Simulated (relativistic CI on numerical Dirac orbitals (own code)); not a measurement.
## Md³⁺ (5f12) in a crystal field

Calculated by Dirac-Coulomb-Breit CI, separate exchange-only KLI orbitals for each configuration, model QED, valence Slater integrals scaled by 0.75, one configuration in a parametric crystal field (own radial code).

Field parameters in Wybourne normalisation; cubic f-shell fields have B⁴₄ = √(5/14) B⁴₀ and B⁶₄ = −√(7/2) B⁶₀. The field is a parameter set, without covalency.

S is read from ⟨S²⟩ = S(S + 1).

Powder χT (cm³ K mol⁻¹) by Van Vleck's formula, with temperature-independent terms:

| Field | 2 K | 5 K | 10 K | 20 K | 50 K | 100 K | 200 K | 300 K |
| --- | --- | --- | --- | --- | --- | --- | --- | --- |
| C2v, B20 = 70, B22 = 100, B40 = -690, B42 = 1390, B44 = -1820, B60 = -620, B62 = -940, B64 = 1420, B66 = -940 cm⁻¹ | 0.156 | 0.39 | 0.78 | 1.55 | 3.36 | 4.76 | 5.85 | 6.32 |
| D3d, B20 = 1490, B40 = 980, B43 = 4260, B60 = 1040, B63 = 1140, B66 = -60 cm⁻¹ | 0.101 | 0.251 | 0.503 | 1.01 | 2.47 | 4.14 | 5.45 | 5.97 |
| D3h, B20 = 720, B40 = -240, B60 = 370, B66 = 1840 cm⁻¹ | 0.353 | 0.883 | 1.76 | 3.2 | 4.87 | 5.68 | 6.31 | 6.62 |
| Oh, B40 = -5720, B60 = 1160 cm⁻¹ | 0.152 | 0.379 | 0.758 | 1.51 | 3.57 | 5.19 | 5.89 | 6.1 |
| Oh, B40 = 5810, B60 = 1680 cm⁻¹ | 0.0343 | 0.0859 | 0.172 | 0.343 | 0.859 | 1.72 | 3.32 | 4.49 |
| Oh, B40 = 5700, B60 = 840 cm⁻¹ | 0.0448 | 0.112 | 0.224 | 0.448 | 1.12 | 2.23 | 4.06 | 5.1 |

**Question.** For Oh, B40 = 5810, B60 = 1680 cm⁻¹: what effective moment follows at 300 K?

**Answer.** μ_eff = √(8χT) = 5.99 μB. The LS value g√(J(J + 1)) of the free ion's 3H_6 level is 7.56 μB. The ground level is a non-magnetic singlet, so χT starts at zero and rises through temperature-independent paramagnetism and the filling of excited levels.
